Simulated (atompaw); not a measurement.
## Pseudopotential generation for potassium (K): PAW (atompaw), PBE, scalar-relativistic.

K, PAW, made with atompaw 4.2.0.5 (PBE, scalar-relativistic). Core [Ar], reference 4s1 4p0. Waves: 4s (bound): rc 3.00 bohr; 4s channel at 1.95 Ry: rc 3.00 bohr; 4p (bound, empty): rc 3.00 bohr; 4p channel at 1.45 Ry: rc 3.00 bohr; 3d channel at 0.3 Ry: rc 3.00 bohr. Local part: vpsmatchnc scheme with l = 3 at 0 Ry, radius 2.00 bohr. Core correction: smooth core density matched at 2.30 bohr. Augmentation charge: sinc compensation charge, radius 2.60 bohr; PAW radius 3.00 bohr; waves and projectors: custom polynom vanderbiltortho.

All-electron outer shells of the reference configuration (PBE, scalar-relativistic, ld1.x):

```
shell  level (eV)  outermost node (bohr)  outermost maximum (bohr)
   3s      -35.34                   0.48                      1.08
   3p      -18.81                   0.45                      1.15
   4s       -2.32                   1.59                      4.18
   4p       -0.80                   1.88                      5.71
```

(1) Estimate the cutoffs (Ry, on a coarse ladder) from which the occupation-weighted sum of valence levels, in a spherical-Bessel basis at the reference potential, stays within 10 and 1 mRy of its value at 400 Ry.

(2) Does the potential have ghost states?

(3) Is the overlap operator S = 1 + Σ q|β⟩⟨β| positive definite (Bessel basis up to 400 Ry)?

Results:

(1) 6 Ry and 6 Ry.

(2) Ghost states, extra bound levels that the all-electron valence spectrum of the same l lacks: s at -60.9 eV, p at -19.5 eV. A true bound ghost makes a file unfit for plane-wave use. The logarithmic derivative shows an extra or strongly shifted pseudo pole above the reference energy (d near 1.08 Ry).

(3) Yes: its lowest eigenvalue is 0.24 (s channel).

Cost: the atompaw run behind this needed 2 s on one thread (processor not recorded).
